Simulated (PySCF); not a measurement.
Method used: delta-SCF UKS SCAN, pcX-2 on the ionised atom, pcseg-1 elsewhere, spin-free X2C in PySCF 2.14.0. Geometries: PBE0-D3(BJ)/def2-SVP; isolated species, one conformer each. Values against the vacuum level.

Problem. Rank by computed C 1s binding energy, lowest first.
A. C1 in `[CH3:1][O:2]/[CH:3]=[CH:4]\[CH:5]([CH3:6])[CH3:7]`
B. C4 in `[CH3:1][CH2:2][CH2:3][CH2:4][Br:5]`
C. C6 in `[CH3:1][CH2:2][C@@H:3]([CH3:4])[C:5]([CH3:6])=[O:7]`
D. C4 in `[CH3:1][CH2:2][C@@H:3]1[CH2:4][O:5][C:6](=[O:7])[O:8]1`

Solution. C (290.98 eV), B (291.81 eV), A (292.45 eV), D (293.16 eV).

The highest is bonded to O, C and 2 H, the lowest to C and 3 H; the range is 2.18 eV.

Problem. Order these sites by rising O 1s binding energy.
A. Oxygen in `[C@@H](C)(CC)C(=O)C`
B. Oxygen in `CC(/C=C\OC)C`
C. O8 in `[CH3:1][CH2:2][C@@H:3]1[CH2:4][O:5][C:6](=[O:7])[O:8]1`

Solution. A (537.43 eV), B (538.71 eV), C (539.71 eV).

The highest is bonded to 2 C, the lowest to C (double bond); the range is 2.28 eV.

Time and hardware: 4 timed runs behind this (inputs of 14 to 19 atoms) took 24 to 92 s of wall time each, on one thread of Arm Neoverse V2 (where recorded). Some hosts were shared with other jobs.
